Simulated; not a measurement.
`F[SiH](F)[SiH2]Cl` + `[F][Al]1[NH]C[S]1` → `F[Si](F)(F)[SiH2]Cl` + `C1[NH][AlH][S]1` at 400 K and 1 bar (redistribution).

Isolated molecules relaxed with PBE0-D4/def2-TZVP; ΔE leaves out vibrations. CCSD(T)/CBS is the MP2 limit (def2-TZVPP, def2-QZVPP) plus CCSD(T) − MP2 in def2-TZVPP, frozen cores. Each species was taken in one conformer, which may not be the lowest.

| species | CCSD(T)/CBS energy (Eh) | H − E (kJ/mol) | S (J/(mol·K)) |
| --- | --- | --- | --- |
| `F[SiH](F)[SiH2]Cl` | -1239.50061 | 122.1 | 400.7 |
| `[F][Al]1[NH]C[S]1` | -834.27438 | 154.7 | 349.9 |
| `F[Si](F)(F)[SiH2]Cl` | -1338.77337 | 111.6 | 421.0 |
| `C1[NH][AlH][S]1` | -734.99416 | 162.3 | 323.9 |

H − E and S are ideal-gas, rigid-rotor, harmonic terms from PBE0-D4/def2-TZVP, for one conformer and one mirror image of each species. 1 Eh = 2625.50 kJ/mol, R = 8.31446 J/(mol·K).

**Question.** By hand: ΔE, ΔH, ΔS and ΔG.

**Answer.** ΔE = (-1338.77337) + (-734.99416) − (-1239.50061) − (-834.27438) = 0.00746 Eh = 19.6 kJ/mol. Δ(H − E) = 111.6 + 162.3 − 122.1 − 154.7 = -2.9, so ΔH = 16.7 kJ/mol. ΔS = 421.0 + 323.9 − 400.7 − 349.9 = -5.7 J/(mol·K). ΔG = 16.7 − 400 × (-5.7)/1000 = 19.0 kJ/mol.

**Question.** By hand: the equilibrium constant, and the temperature at which ΔG would vanish if ΔH and ΔS stayed fixed.

**Answer.** log₁₀ K = −ΔG/(RT ln 10) = -2.5. ΔH and −TΔS have one sign here, so there is no such temperature. One of them is within its doubt of zero, so this could turn.

The number of gas molecules stays the same, so ΔS is small and ΔH decides. A doubt of 5 kJ/mol in ΔE shifts log₁₀ K by 0.7 here. Other conformers and mirror images would add mixing entropy, several J/(mol·K) or more a flexible species. Modes under 60 cm⁻¹, often nearly free rotors, make the harmonic entropy too high. These are equilibria of isolated gas molecules and say nothing of rates. Largest T1 diagnostic: 0.013 (customary marks: 0.02 for closed shells, 0.045 for open ones).

Wall-clock times of runs on species here (8 atoms): PBE0-D4/def2-TZVPP single point (4 runs), 1.1 to 4 s each; MP2/def2-QZVPP single point (4 runs), 7.5 to 21 s each; PBE0-D4/def2-TZVP relaxation (4 runs), 9.5 to 37 s each; CCSD(T)/def2-TZVPP single point (4 runs), 9.5 s to 3.8 min each; PBE0-D4/def2-TZVP vibrational analysis (4 runs), 44 s to 2.7 min each. They ran on 2 to 4 threads of Arm Neoverse V1 or Arm Neoverse V2 (where recorded). Some hosts were shared, so the times are rough. The program was a development build.
